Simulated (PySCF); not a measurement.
## Ac⁸⁴⁺: fine-structure interval

Ac⁸⁴⁺ [He] 2s2 2p1 [2p1/2^1, M_J = 1/2] → Ac⁸⁴⁺ [He] 2s2 2p1 [2p3/2^1, M_J = 3/2], as a difference of total energies. Computed with PySCF 2.14 in an even-tempered Gaussian basis (16 s from 82 bohr⁻², ratio 2.4; 13 p from 110 bohr⁻², ratio 2.4; 5 d from 340 bohr⁻², ratio 2.6; 4 f from 510 bohr⁻², ratio 2.6), with the two-component X2C-1e Hamiltonian. Correlated levels: nothing frozen; the 22 highest virtual spinors dropped. "Screened" scales the spin-orbit matrix elements by Boettger's factors to mimic the two-electron term; Breit and QED terms are absent.

```tsv
method	fine-structure interval (cm⁻¹)
GHF (screened spin-orbit)	28219000
GMP2 (screened spin-orbit)	28194000
GHF (bare spin-orbit)	28998000
```
